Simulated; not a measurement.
As, 33 electrons, occupied as [Ar] 3d10 4s2 4p3. All-electron calculation, Dirac Kohn-Sham, exchange-only LDA, spin-unpolarised, spherical densities, finite nucleus; open shells are shared between the two j in proportion to 2j + 1; Fermi nuclear charge, rms radius 4.0968 fm. Program: a radial shooting solver on a logarithmic mesh with Libxc functionals.

Spin-orbit splittings of the eigenvalues, e(l+1/2) - e(l-1/2), with zeta = 2 splitting/(2l+1) and mean radii in bohr:

shell  occ.  splitting (eV)  zeta (eV)  <r> j=l-1/2  <r> j=l+1/2
2p        6           36.48      24.32       0.1748       0.1785
3p        6           5.032      3.354       0.6110       0.6218
3d       10          0.7286     0.2914       0.6772       0.6821
4p        3          0.2728     0.1819        2.559        2.620

Time and hardware: the calculation behind this took 0.15 s of wall time on one thread (processor not recorded).
